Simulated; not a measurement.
The francium ion Fr+, configuration [Xe] 4f14 5d(3/2: 4, 5/2: 6) 6s2 6p6. All-electron calculation, Dirac Kohn-Sham, PBE, spin-unpolarised, spherical densities, point nucleus. Program: a radial shooting solver on a logarithmic mesh with Libxc functionals.

Unscreened Slater integrals over Kohn-Sham orbitals (cm^-1). Large and small components are both included.

| integral | value |
|---|---|
| F0(6p3/2,6p3/2) | 85191 |
| F2(6p3/2,6p3/2) | 46241 |
| F0(6p3/2,6p1/2) | 90269 |
| G2(6p3/2,6p1/2) | 46940 |
| F0(6p3/2,6s1/2) | 95257 |
| G1(6p3/2,6s1/2) | 55847 |
| F0(6p3/2,5d5/2) | 105320 |
| F2(6p3/2,5d5/2) | 32635 |
| G1(6p3/2,5d5/2) | 10138 |
| G3(6p3/2,5d5/2) | 9332.0 |
| F0(6p1/2,6p1/2) | 96750 |
| F0(6p1/2,6s1/2) | 103350 |
| G1(6p1/2,6s1/2) | 69747 |
| F0(6p1/2,5d5/2) | 117540 |
| G3(6p1/2,5d5/2) | 14679 |
| F0(6s1/2,6s1/2) | 111920 |
| F0(6s1/2,5d5/2) | 132160 |
| G2(6s1/2,5d5/2) | 25394 |
| F0(5d5/2,5d5/2) | 188300 |
| F2(5d5/2,5d5/2) | 99489 |
| F4(5d5/2,5d5/2) | 67250 |

The run behind this needed 0.2 s of wall time on one thread (processor not recorded).
